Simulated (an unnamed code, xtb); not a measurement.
One start, two levels: Al2H2(OH)4 (drawn with each hydride bonded to its nearer Al only: bonds 1 Al–Al, 2 Al–H, 4 Al–O, 4 H–O), bond O4-H5 stretched by 1.4 A.

```xyz
12

Al    -0.0066     0.7950    -0.9418
Al    -0.0306    -1.0024     0.8645
H     -1.1808     0.0758     0.3599
O      0.3093     2.3175    -0.4330
H      0.7314     4.4439     0.4604
O     -0.5984     0.3272    -2.3943
H     -0.8968    -0.0604    -3.2007
H      1.1506    -0.2618    -0.4152
O      0.5935    -0.5812     2.3166
H      0.9492    -0.2130     3.1103
O     -0.3882    -2.5085     0.3332
H     -0.6327    -3.3319    -0.0596
```
Charge 0, spin multiplicity 1.

With GFN2-xTB (xtb 6.7.1) the first stationary point (minimum) lies 126.1 kcal/mol below the start; the drawn bonds are there, with each hydride on one Al; point group C2h.

Question: What does PBE0-D3(BJ)/def2-TZVP, restricted in the unnamed code give from the same start?

Answer: A different structure: the first stationary point (minimum) lies 180.8 kcal/mol below the start; the two hydrides, lopsided at the start, settle into nearly symmetric bridges (Al1–H3 and Al2–H8 in addition to the drawn bonds), giving Al2(mu-H)2(OH)4; point group Ci.
Bond lengths (Å): Al1–Al2 2.561, Al1–H3 1.727, Al1–O4 1.690, Al1–O6 1.688, Al1–H8 1.745, Al2–H3 1.745, Al2–H8 1.727, Al2–O9 1.688, Al2–O11 1.690, O4–H5 0.955, O6–H7 0.955, O9–H10 0.955, O11–H12 0.955; angles (°): Al2–Al1–H3 42.7, Al2–Al1–O4 113.9, Al2–Al1–O6 122.7, Al2–Al1–H8 42.2, H3–Al1–O4 106.1, H3–Al1–O6 114.9, H3–Al1–H8 85.0, O4–Al1–O6 123.5, O4–Al1–H8 108.6, O6–Al1–H8 112.1, Al1–Al2–H3 42.2, Al1–Al2–H8 42.7, Al1–Al2–O9 122.7, Al1–Al2–O11 113.8 (the first ones only).  Bonds are judged by distance (1.2 times the sum of covalent radii, 1.32 for bridging hydrogen, 1.5 where pieces are held stiffly; atoms across a flat four-ring of two O, N, S or halogen bridges, and doubly bridged s-block atoms, are not joined).
